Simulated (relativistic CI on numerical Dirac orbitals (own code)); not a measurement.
**Level scheme of Og47+**

These numbers are calculated, not measured: Dirac-Coulomb-Breit CI, orbitals from a KLI potential per configuration, model QED (radiative potential, 1s self-energy scaled to tabulated hydrogen-like ionisation energies up to Z = 110 and extrapolated), unscaled Slater integrals (own radial code, finite nucleus).

CI space (outside the closed core [Kr] 4d10 4f14): 5s2.5p6.5d3, 5s2.5p6.5d2.5f, 5s2.5p5.5d4, 5s2.5p6.5d2.5g, 5s2.5p6.5d2.6s, 5s.5p6.5d4, 5s2.5p6.5d.5f.6s, 5s2.5p6.5d2.6p, 5s2.5p6.5d.5f.5g, 5s.5p6.5d3.5f, 5s2.5p6.5d.5f2, 5s2.5p6.5f3, 5s2.5p6.5f2.5g, 5s2.5p6.5f2.6s, 5s2.5p6.5f2.6p, 5s2.5p6.5d.5g2, 5s2.5p6.5f.5g2, 5s2.5p6.5g3, 5s2.5p6.5g2.6s, 5s2.5p6.5g2.6p, 5s2.5p6.5d.6s2, 5s2.5p6.5f.6s2, 5s2.5p6.5g.6s2, 5s2.5p6.6s2.6p, 5s2.5p6.5d.5g.6s, 5s2.5p6.5f.5g.6s, 5s2.5p6.5g.6s.6p, 5p6.5d5, 5p5.5d6. Double excitations out of closed p, d and f shells are left out; levels of such configurations are missing from the list, as are those of other unlisted configurations, and high levels can miss mixing partners. These lack a partner that the ground configuration has and come out too high: 5s.5p6.5d3.5f.

The lowest level is 5s2.5p6.5d3 2D_3/2, with 43 % of that term; Hund's rules for 5s2.5p6.5d3 give 4F with J = 3/2, of which the calculation keeps J, while another term leads.

| No. | Configuration | Term | J | E (eV) | % | Next component (%) | Lifetime (s) | jj configuration (%) |
| --- | --- | --- | --- | --- | --- | --- | --- | --- |
| 1 | 5s2.5p6.5d3 | 2D | 3/2 | 0.000 | 43 | 38 4F |  | 5d3/2^3 (100) |
| 2 | 5s2.5p6.5d3 | 4F | 5/2 | 52.623 | 78 | 19 2D | 6.19e-07 | 5d3/2^2 5d5/2 (100) |
| 3 | 5s2.5p6.5d3 | 4P | 3/2 | 54.440 | 38 | 35 4F | 8.01e-07 | 5d3/2^2 5d5/2 (100) |
| 4 | 5s2.5p6.5d3 | 4P | 1/2 | 56.485 | 55 | 45 2P | 2.11e-06 | 5d3/2^2 5d5/2 (100) |
| 5 | 5s2.5p6.5d3 | 2H | 9/2 | 56.782 | 50 | 40 2G |  | 5d3/2^2 5d5/2 (100) |
| 6 | 5s2.5p6.5d3 | 2G | 7/2 | 56.822 | 50 | 25 4F | 1.37e-04 | 5d3/2^2 5d5/2 (99) |
| 7 | 5s2.5p6.5d3 | 2D | 5/2 | 65.413 | 52 | 25 2F | 9.34e-06 | 5d3/2^2 5d5/2 (99) |
| 8 | 5s2.5p6.5d3 | 4F | 7/2 | 108.412 | 73 | 25 2G | 3.70e-07 | 5d3/2 5d5/2^2 (100) |
| 9 | 5s2.5p6.5d3 | 4F | 9/2 | 110.629 | 47 | 39 2H | 6.24e-07 | 5d3/2 5d5/2^2 (99) |
| 10 | 5s2.5p6.5d3 | 4P | 3/2 | 111.659 | 40 | 36 2D | 3.45e-07 | 5d3/2 5d5/2^2 (100) |
| 11 | 5s2.5p6.5d3 | 2P | 1/2 | 112.784 | 55 | 45 4P | 5.02e-07 | 5d3/2 5d5/2^2 (100) |
| 12 | 5s2.5p6.5d3 | 4P | 5/2 | 112.958 | 49 | 29 2D | 5.77e-07 | 5d3/2 5d5/2^2 (99) |
| 13 | 5s2.5p6.5d3 | 2H | 11/2 | 114.294 | 100 |  | 1.64e-06 | 5d3/2 5d5/2^2 (100) |
| 14 | 5s2.5p6.5d3 | 2F | 7/2 | 116.892 | 73 | 25 2G | 1.29e-06 | 5d3/2 5d5/2^2 (100) |
| 15 | 5s2.5p6.5d3 | 2F | 5/2 | 116.924 | 45 | 42 2D | 1.01e-06 | 5d3/2 5d5/2^2 (99) |
| 16 | 5s2.5p6.5d3 | 2D | 3/2 | 124.014 | 85 | 11 2P | 7.96e-07 | 5d3/2 5d5/2^2 (99) |
| 17 | 5s2.5p6.5d3 | 2G | 9/2 | 166.283 | 46 | 43 4F | 3.31e-07 | 5d5/2^3 (100) |
| 18 | 5s2.5p6.5d3 | 2P | 3/2 | 170.546 | 46 | 36 2D | 3.22e-07 | 5d5/2^3 (99) |
| 19 | 5s2.5p6.5d3 | 2D | 5/2 | 174.083 | 57 | 21 2F | 2.95e-07 | 5d5/2^3 (99) |
| 20 | 5s2.5p5.5d4 | 4P° | 3/2 | 187.837 | 20 | 20 2P° | 3.53e-11 | 5p3/2^3 5d3/2^4 (98) |
| 21 | 5s2.5p5.5d4 | 4D° | 5/2 | 236.937 | 28 | 22 6D° | 3.81e-11 | 5p3/2^3 5d3/2^3 5d5/2 (98) |
| 22 | 5s2.5p5.5d4 | 4P° | 1/2 | 240.550 | 27 | 25 2P° | 2.34e-11 | 5p3/2^3 5d3/2^3 5d5/2 (99) |
| 23 | 5s2.5p5.5d4 | 2F° | 7/2 | 241.088 | 24 | 23 4D° | 4.18e-11 | 5p3/2^3 5d3/2^3 5d5/2 (97) |
| 24 | 5s2.5p5.5d4 | 2D° | 3/2 | 241.136 | 26 | 22 4F° | 4.25e-11 | 5p3/2^3 5d3/2^3 5d5/2 (98) |
| 25 | 5s2.5p5.5d4 | 4F° | 9/2 | 241.286 | 27 | 22 4G° | 4.56e-11 | 5p3/2^3 5d3/2^3 5d5/2 (98) |
| 26 | 5s2.5p5.5d4 | 2H° | 11/2 | 243.666 | 30 | 30 4G° | 9.08e-11 | 5p3/2^3 5d3/2^3 5d5/2 (99) |
| 27 | 5s2.5p5.5d4 | 2G° | 7/2 | 244.418 | 22 | 21 2F° | 2.85e-11 | 5p3/2^3 5d3/2^3 5d5/2 (97) |
| 28 | 5s2.5p5.5d4 | 2F° | 5/2 | 246.374 | 24 | 22 2D° | 3.75e-11 | 5p3/2^3 5d3/2^3 5d5/2 (98) |
| 29 | 5s2.5p5.5d4 | 4D° | 3/2 | 248.284 | 21 | 17 4P° | 2.63e-11 | 5p3/2^3 5d3/2^3 5d5/2 (96) |
| 30 | 5s2.5p5.5d4 | 4D° | 5/2 | 249.368 | 23 | 18 2D° | 3.30e-11 | 5p3/2^3 5d3/2^3 5d5/2 (98) |

Energies count from the lowest computed level; ° marks odd parity; lifetimes are radiative, by E1, M1, E2, M2, E3 decay to levels of this space only; some are left blank where a channel outside the calculation adds to the decay or the decay crosses a small, uncertain gap. Filled j subshells are mostly left out of the jj labels.

The mean weight of the leading LS term, summed over parents, in these 30 levels is 45 %, and that of the leading jj configuration (from the same eigenvectors) 99 %, so jj coupling describes them better and the LS labels are nominal.

At this charge energies of transitions that change n are usually good to better than 1 %, and those within a shell (Δn = 0) to a few per cent.

LS names give the leading component of a level, which can be under half, so a name can repeat, a term be missing and a line seem to break the LS rules.

Cost: the calculation behind this took 2.9 s (wall time) on one thread of Intel Xeon 6975P-C (Granite Rapids). The host was shared with other jobs.
